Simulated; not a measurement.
A set of 12 reactions (group exchange), with CCSD(T)/CBS values in kJ/mol:

```
                                                                   reaction     ΔE
                          `N[CH2][InH2]` + `CCO` → `OC[CH2][InH2]` + CH₃NH₂  -37.0
                      `F[SiH]1C=N1` + `C[SiH3]` → `C[SiH2][SiH]1C=N1` + H–F  121.8
                                  `CCNCN` + `CCN(C)C` → `CN(C)CCCN` + `CCN`  -16.8
`C[SiH]([AlH2])N[SiH3]` + `C=C(F)F` → `C[SiH2]N[SiH3]` + `FC(F)=[CH][AlH2]`  -24.1
                                `CNC[TeH]` + `COCF` → `COC(F)[TeH]` + `CNC`   18.1
                     `F[Si]1([SeH])CO1` + GeH₄ → `F[Si]1([GeH3])CO1` + H₂Se   48.5
                                 `BCBO` + `C[SiH2]O` → `C[SiH](O)BO` + `BC`   50.5
                 `O[BH][GeH2][CH2]O` + `CC=N` → `O[CH2][GeH3]` + `CC(=N)BO`  -19.1
                      `N[SiH2]C=O` + `NC(=O)CO` → `N[SiH2]CO` + `NC(=O)C=O`   -9.4
              `BCC[SiH2]C` + `C/C(O)=C/Cl` → `C/C(O)=C(\C)Cl` + `BCC[SiH3]`   30.8
                      `F[SiH](F)Br` + `C=C=CCC` → `CC[SiH](F)Br` + `C=C=CF`  213.4
          `[CH3][GeH2][GeH3]` + `FCCCOCF` → `F[CH2][GeH2][GeH3]` + `CCCOCF`   36.7
```

Gas-phase electronic energies from the program, PBE0-D4/def2-TZVP geometries. CCSD(T)/CBS adds triple-zeta CCSD(T) − MP2 to the extrapolated MP2 energy (def2 sets, frozen cores). This one scheme is used for every species. Double bonds are as drawn, so ΔE can hold a change between cis and trans. DFT in def2-TZVPP. Elements past krypton have def2 core potentials. For Br, Ge, In, Se, Te outer-core shells are correlated without core-valence functions, which leaves a few kJ/mol of doubt a bond. Scalar relativity is left out up to krypton. One conformer a species, not always the lowest. Close contacts that the SMILES don't draw, and that count in the energies: In···O 2.48 Å in `OC[CH2][InH2]`; H···Al 2.00 Å in `C[SiH]([AlH2])N[SiH3]`.

Give the mean, mean absolute and largest difference (level minus CCSD(T)/CBS, kJ/mol) for: PBE-D4, PBE0-D4, ωB97X-V, ωB97M-V, PBE, PBE0, HF/def2-TZVPP, MP2/def2-TZVPP, SCS-MP2/def2-TZVPP, CCSD/def2-TZVPP, HF/def2-QZVPP, MP2/def2-QZVPP, HF/CBS(def2), CCSD/CBS(def2). (Best estimate.)

The calculation gave: 
```json
{"level": "PBE-D4", "mean": "-3.5", "mean absolute": "9.3", "largest": "-25.0"}
{"level": "PBE0-D4", "mean": "-1.3", "mean absolute": "5.8", "largest": "-16.2"}
{"level": "ωB97X-V", "mean": "-0.4", "mean absolute": "3.7", "largest": "-12.9"}
{"level": "ωB97M-V", "mean": "-0.1", "mean absolute": "4.0", "largest": "12.3"}
{"level": "PBE", "mean": "-2.7", "mean absolute": "8.9", "largest": "-24.3"}
{"level": "PBE0", "mean": "-0.5", "mean absolute": "5.6", "largest": "-15.5"}
{"level": "HF/def2-TZVPP", "mean": "6.3", "mean absolute": "12.4", "largest": "44.9"}
{"level": "MP2/def2-TZVPP", "mean": "0.4", "mean absolute": "4.6", "largest": "-10.5"}
{"level": "SCS-MP2/def2-TZVPP", "mean": "0.8", "mean absolute": "4.5", "largest": "-12.9"}
{"level": "CCSD/def2-TZVPP", "mean": "0.9", "mean absolute": "2.3", "largest": "8.7"}
{"level": "HF/def2-QZVPP", "mean": "6.7", "mean absolute": "13.2", "largest": "47.2"}
{"level": "MP2/def2-QZVPP", "mean": "0.9", "mean absolute": "4.5", "largest": "11.2"}
{"level": "HF/CBS(def2)", "mean": "6.8", "mean absolute": "13.3", "largest": "47.5"}
{"level": "CCSD/CBS(def2)", "mean": "1.4", "mean absolute": "2.0", "largest": "7.6"}
```

The largest T1 diagnostic in the set is 0.016, for `NC(=O)C=O` (customary mark 0.02).

CCSD(T)/CBS is a level of theory with its own doubt, and the functionals carry their triple-zeta basis error, so these figures describe this set and don't rank the functionals.

Wall times of runs on species here (2 to 21 atoms): PBE-D4/def2-TZVPP single point (48 runs), 0.2 to 12 s each on 2 to 4 threads, plus one NVIDIA H100 GPU for 5 of the runs; B97M-V/def2-TZVPP single point (32 runs), 0.45 to 20 s each on 2 to 4 threads; wB97M-V/def2-TZVPP single point (48 runs), 0.55 to 28 s each on 2 to 4 threads, plus one NVIDIA H100 GPU for 5 of the runs; CCSD(T)/def2-QZVPP single point (6 runs), 0.75 to 33 s each on 2 threads, plus one NVIDIA H100 GPU for 3 of the runs; PBE0-D4/def2-TZVP relaxation (48 runs), 0.76 to 79 s each on 2 to 4 threads, plus one NVIDIA H100 GPU for 8 of the runs; PBE0-D4/def2-TZVP vibrational analysis (32 runs), 1.2 s to 3.3 min each on 2 to 4 threads, plus one NVIDIA H100 GPU for one of the runs. They ran on various AMD EPYC, Arm Neoverse and Intel Xeon processors (where recorded). Some hosts and some GPUs were shared, and the program was a development build.
